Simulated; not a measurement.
# Molecular dynamics of ClGaH6Si

input.yaml

```yaml
crystal:
  periodic: [false, false, false]
  atoms:
    - { symbol: Ga, position_ang: [-0.063374, -0.19183, -0.025336] }
    - { symbol: H, position_ang: [0.039645, 0.407177, 1.577009] }
    - { symbol: H, position_ang: [1.293599, -0.10268, -0.744882] }
    - { symbol: Cl, position_ang: [-2.042838, 0.25326, -0.749674] }
    - { symbol: Si, position_ang: [-0.292589, -2.591807, 0.986958] }
    - { symbol: H, position_ang: [-0.771241, -3.248043, -0.269297] }
    - { symbol: H, position_ang: [1.014972, -3.188696, 1.396103] }
    - { symbol: H, position_ang: [-1.308688, -2.82698, 2.057823] }
    - { symbol: H, position_ang: [-0.115887, -0.743902, 1.548796] }
basis:
  gaussian: { orbitals: def2-SVP }
hamiltonian:
  xc: pbe0
  dispersion: d4
md:
  timestep: 0.5
  n_steps: 200
  ensemble: nve
  temperature: 300.0
  initial_velocities: maxwell_boltzmann
  seed: 3414
```

Command:

```bash
$ dft run input.yaml --threads 2 --pin off --max-ram 3072MiB --backend cpu --events-out ev --progress --plain --runs-dir out
```

It starts at the highest image of a converged band. Of that band: Neighbouring images differ by up to 1.2 eV, so the band resolves the path poorly. A vibrational analysis at the climbing image gives one clearly imaginary mode, 1278i cm⁻¹: a first-order saddle point.

Output, in part (step lines, the closing report, with atoms numbered from 0):

```
md step     0: t =     0.00 fs  T =   300.0 K  F+E_penalty+E_count = -72847.68107163 eV  E_kin = 0.271446 eV  conserved = -72847.40962563 eV  (23 SCF iters)
md step     1: t =     0.50 fs  T =   294.9 K  F+E_penalty+E_count = -72847.67645039 eV  E_kin = 0.266875 eV  conserved = -72847.40957528 eV  (24 SCF iters)
md step     2: t =     1.00 fs  T =   281.6 K  F+E_penalty+E_count = -72847.66428078 eV  E_kin = 0.254811 eV  conserved = -72847.40946985 eV  (24 SCF iters)
md step     3: t =     1.50 fs  T =   261.8 K  F+E_penalty+E_count = -72847.64617226 eV  E_kin = 0.236847 eV  conserved = -72847.40932504 eV  (24 SCF iters)
md step     4: t =     2.00 fs  T =   237.9 K  F+E_penalty+E_count = -72847.62437358 eV  E_kin = 0.215213 eV  conserved = -72847.40916044 eV  (24 SCF iters)
md step     5: t =     2.50 fs  T =   212.7 K  F+E_penalty+E_count = -72847.60145514 eV  E_kin = 0.192456 eV  conserved = -72847.40899945 eV  (24 SCF iters)
md step     6: t =     3.00 fs  T =   189.1 K  F+E_penalty+E_count = -72847.57994427 eV  E_kin = 0.171081 eV  conserved = -72847.40886355 eV  (24 SCF iters)
md step     7: t =     3.50 fs  T =   169.3 K  F+E_penalty+E_count = -72847.56197899 eV  E_kin = 0.153209 eV  conserved = -72847.40876995 eV  (22 SCF iters)
[... lines left out ...]
Total energy: -72848.50486687 eV, -2677.1331753675 hartree
Atom 0 at    -0.191186    -0.412499    -0.090688 Å, force     0.450518    -1.146572    -0.144558 eV/Å
Atom 1 at    -0.379181     4.304007     5.779034 Å, force     0.232414     0.269671     0.368481 eV/Å
Atom 2 at     0.862017     0.299513    -1.010236 Å, force     0.523301    -0.103124     0.428621 eV/Å
Atom 3 at    -1.952049     0.495735    -0.777965 Å, force    -1.397229     0.541935    -0.102089 eV/Å
Atom 4 at    -0.109475    -2.691967     0.882482 Å, force     0.395021     0.336179    -0.380883 eV/Å
Atom 5 at     0.390448    -3.319599    -0.420497 Å, force    -0.126689    -0.005243     0.492335 eV/Å
Atom 6 at     1.052366    -2.592695     1.831187 Å, force    -0.096520    -0.264654    -0.030768 eV/Å
Atom 7 at    -1.201591    -3.578692     1.475362 Å, force     0.251800     0.641479    -0.262496 eV/Å
Atom 8 at    -0.025830     4.711103     6.336919 Å, force    -0.232616    -0.269672    -0.368643 eV/Å
Dipole moment:     0.232205    -0.189825     0.298479 e Å
```

The steps, from the saved trajectory:

```
time (fs)  T (K)  potential energy less start (eV)  conserved less start (meV/atom)
        0    300                             0.000                             0.00
        3    189                             0.101                             0.08
        6    156                             0.131                             0.08
        9    220                             0.073                             0.05
       12    232                             0.062                             0.05
       15    271                             0.027                             0.09
       18    509                            -0.189                             0.01
       21    743                            -0.400                             0.10
       24   1047                            -0.677                            -0.08
       27   1278                            -0.886                            -0.12
       30   1404                            -0.998                             0.06
       33   1424                            -1.015                             0.18
       36   1448                            -1.039                             0.02
       39   1424                            -1.018                            -0.12
       42   1319                            -0.922                            -0.04
       45   1252                            -0.860                             0.13
       48   1248                            -0.857                             0.07
       51   1323                            -0.926                            -0.06
       54   1361                            -0.960                            -0.06
       57   1332                            -0.933                             0.06
       60   1316                            -0.918                             0.12
       63   1273                            -0.881                            -0.04
       66   1216                            -0.830                            -0.11
       69   1114                            -0.737                             0.00
       72   1048                            -0.675                             0.17
       75   1144                            -0.763                             0.12
       78   1307                            -0.912                            -0.10
       81   1440                            -1.033                            -0.15
       84   1439                            -1.030                             0.02
       87   1340                            -0.940                             0.19
       90   1285                            -0.891                             0.09
       93   1221                            -0.834                            -0.12
       96   1180                            -0.797                            -0.14
       99   1156                            -0.774                             0.08
```

The run went to its last step. The conserved energy stayed within 0.23 meV per atom of its start (net change -0.1 meV per atom), so the integration is sound. The kinetic energy rose, since the run started high on the potential surface and went downhill. It ends in pieces (ClGaH4Si + H2), so much of that is their flight and rotation, not heat. A run of 0.1 ps of so small a system gives no equilibrium averages. The orbitals stay closed-shell, which can raise the energy where a bond breaks towards radicals; this wasn't checked here.

Between its relaxed ends the band would form Ga1–Si5, H2–H9 and break Ga1–H2, Si5–H9. These pairs go: Ga1–Si5 2.61 → 2.48 Å, H2–H9 1.16 → 0.78 Å, Ga1–H2 1.71 → 7.53 Å, Si5–H9 1.94 → 9.20 Å. In the last frame they stand as after the step (other bonds may differ from the relaxed reactants and products). Also parted: Ga1–H9 1.67 → 8.22 Å. It ends as ClGaH4Si + H2. Pairs count as bonded within 1.25 times the sum of covalent radii (0.12 Å more for H–H).

Last frame:

```xyz
9
Properties=species:S:1:pos:R:3
Ga -0.191 -0.412 -0.091
H -0.379 4.304 5.779
H 0.862 0.299 -1.010
Cl -1.952 0.496 -0.778
Si -0.110 -2.692 0.882
H 0.390 -3.320 -0.420
H 1.052 -2.593 1.831
H -1.202 -3.579 1.475
H -0.026 4.711 6.337
```

Time of the run: 6.4 min on 2 threads of Intel(R) Xeon(R) Platinum 8375C CPU @ 2.90GHz (Ice Lake) (shared host), peak memory 0.26 GiB.
